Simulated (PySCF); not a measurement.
These compounds are isomers of formula C7H13FOSi.

A. `C[C@@H]1C[C@]12COC[C@@H](F)[SiH2]2`
B. `C/C(=C(\[SiH3])C(=O)F)C(C)C`
C. `InChI=1S/C7H13FOSi/c1-4(2)6(10)5(3)7(8)9/h4H,1-3,10H3/b6-5+`
D. SMILES C(/C(=C\C(=C)C)[SiH2]O)CF

Spectrum 1. 1H NMR (300 MHz, computed): δ 4.30 (s, 3H), 4.12 (sept, 1H), 2.02 (s, 3H), 1.08 (d, 6H). 13C{1H} NMR (computed): δ 194.2 (C), 167.7 (C), 120.0 (C), 37.4 (CH), 21.7 (CH3), 18.9 (CH3).

Spectrum 2. 1H NMR (300 MHz, computed): δ 5.14 (sept, 1H), 4.25 (s, 3H), 2.15 (s, 3H), 1.05 (d, 6H). 13C{1H} NMR (computed): δ 183.5 (C), 164.4 (C), 135.4 (C), 34.3 (CH), 24.0 (CH3), 22.7 (CH3).

Spectrum 3. 1H NMR (300 MHz, computed): δ 6.28 (s, 1H), 5.40 (br s, 1H), 5.18 (s, 2H), 4.84 (m, 2H), 4.57 (br s, 1H), 2.92 (m, 2H), 1.93 (s, 3H), 1.89 (br s, 1H). 13C{1H} NMR (computed): δ 150.4 (C), 150.1 (C), 146.9 (CH), 120.9 (CH2), 92.1 (CH2), 36.7 (CH2), 27.3 (CH3).

Spectrum 4. 1H NMR (300 MHz, computed): δ 4.99 (m, 1H), 4.72 (m, 1H), 4.34 (m, 1H), 3.91 (m, 1H), 3.65 (m, 1H), 3.60 (m, 1H), 3.54 (m, 1H), 1.23 (d, 3H), 0.86 (m, 1H), 0.48 (m, 1H), -0.04 (m, 1H). 13C{1H} NMR (computed): δ 83.8 (CH), 75.7 (CH2), 75.4 (CH2), 21.6 (CH), 15.9 (CH2), 15.6 (CH3), 10.8 (C).

PySCF 2.14.0 with density-fitted response routines calculation with shielding tensors at PBE0/pcSseg-1 (GIAO) and GFN2-xTB geometry; averaged over atoms made equivalent by symmetry, fast rotation or ring inversion, in vacuum, one conformer, non-relativistic Hamiltonian.

Scale: 1H (σref 31.72), 13C (σref 186.93) vs TMS (reference shieldings calculated alike). Splittings of carbon signals by F and P are missing where no couplings were computed. Where no couplings were computed, multiplicities follow the n + 1 count of equivalent neighbours, and m marks all less simple cases (inequivalent or close neighbours, rings, F or P nearby). Shifts are as computed. Against solution values, carbons near 30 ppm lie about +3 ppm off and those near 130 ppm about +5 ppm. Of 1211 compounds with measured shifts, 218 miss one by over three times the rms of a fit or turn the order of signals round; such compounds aren't used in these exercises. OH and NH positions are gas-phase values without hydrogen bonding to other molecules.

Problem. Match each spectrum to its structure.

Solution. 1–B, 2–C, 3–D, 4–A.

- Spectrum 1 (B): 6 13C signals; δC 194.2 is a β carbon of a C=C–C=O unit; δC 120.0 is an α carbon of a C=C–C=O unit.
- Spectrum 2 (C): 6 13C signals; δC 183.5 is a β carbon of a C=C–C=O unit; δC 135.4 is an α carbon of a C=C–C=O unit.
- Spectrum 3 (D): 7 13C signals; δC 150.4 is a fully substituted alkene carbon; δC 150.1 is a fully substituted alkene carbon.
- Spectrum 4 (A): 7 13C signals; δC 83.8 is an sp3 CH bonded to F and Si; δC 75.7 is an sp3 CH2 bonded to O.

Time and hardware: 4 timed runs behind this (PBE0/pcSseg-1 NMR shielding; inputs of 23 atoms) needed 46 s to 3.5 min of wall time each, on one thread of various Arm Neoverse and Intel Xeon processors (where recorded). Some hosts were shared, so the times are rough.
